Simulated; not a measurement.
Species: C4H5 (charge -1, singlet). 
Coordinates optimised at B3LYP-D3(BJ)/def2-TZVP:
SMILES: [CH2-]C1=CC1
```xyz
9

C      1.5674     0.1923    -0.2424
C      0.2554     0.0805     0.0900
C     -0.9120     0.4379     0.7225
C     -0.9717    -0.6559    -0.3329
H      2.0462    -0.5330    -0.8922
H      2.1970     0.9755     0.1731
H     -1.4221     1.3961     0.6929
H     -1.1654    -1.6904    -0.0245
H     -1.2909    -0.4766    -1.3724
```
Charge -1, spin multiplicity 1.

Total electronic energies in hartree. Conventions: valence correlation only, UHF/UKS for unpaired electrons, spin-orbit terms neglected. No relativistic terms. Basis-set limits of correlation are two-point, X^-3; Hartree-Fock from the larger set. The bracket is a focal-point correction in the basis named.

```csv
level,program,energy (Eh)
HF/6-31G*,unnamed code,___
HF/cc-pVDZ,unnamed code,-154.23614
HF/aug-cc-pVQZ,unnamed code,-154.29940
RI-HF/aug-cc-pVQZ,unnamed code,-154.29934
SVWN5/def2-TZVPD,unnamed code,-153.93644
BLYP-D3(BJ)/def2-TZVPD,unnamed code + dftd3,___
revPBE-D3(BJ)/def2-TZVPD,unnamed code + dftd3,-155.35958
B3LYP-D3(BJ)/def2-TZVPD,unnamed code + dftd3,-155.39996
BHLYP-D4/def2-TZVPD,unnamed code + dftd4,-155.27955
BHLYP/def2-TZVPD,unnamed code,-155.27241
HSE06-D3(BJ)/def2-TZVPD,unnamed code + dftd3,-155.18302
RPA@PBE/cc-pVQZ,unnamed code,-155.43190
MP2/cc-pwCVTZ,unnamed code,-154.96856
RI-MP2/cc-pVTZ,unnamed code,-154.95818
"RI-MP2/CBS(aug-cc-pVTZ,aug-cc-pVQZ)",unnamed code,-155.0499
SCS-MP2/aug-cc-pVTZ,unnamed code,-154.97299
SCS-MP2/cc-pwCVTZ,unnamed code,-154.96223
CCSD/cc-pVTZ,unnamed code,-154.98194
CCSD(T)/STO-3G,unnamed code,-152.47397
CCSD(T)/6-31G*,unnamed code,-154.79010
CCSD(T)/aug-cc-pVDZ,unnamed code,___
"RI-MP2/CBS(aug-cc-pVTZ,aug-cc-pVQZ)+[CCSD(T)-MP2]/aug-cc-pVDZ",unnamed code,-155.1090
"RI-MP2/CBS(aug-cc-pVTZ,aug-cc-pVQZ)+[CCSD(T)-MP2]/aug-cc-pVTZ",unnamed code,-155.1073
```

**Question.** Complete the blanks.

**Answer.** 
- HF/6-31G*, energy (Eh): -154.21381
- BLYP-D3(BJ)/def2-TZVPD, energy (Eh): -155.32154
- CCSD(T)/aug-cc-pVDZ, energy (Eh): -154.89355
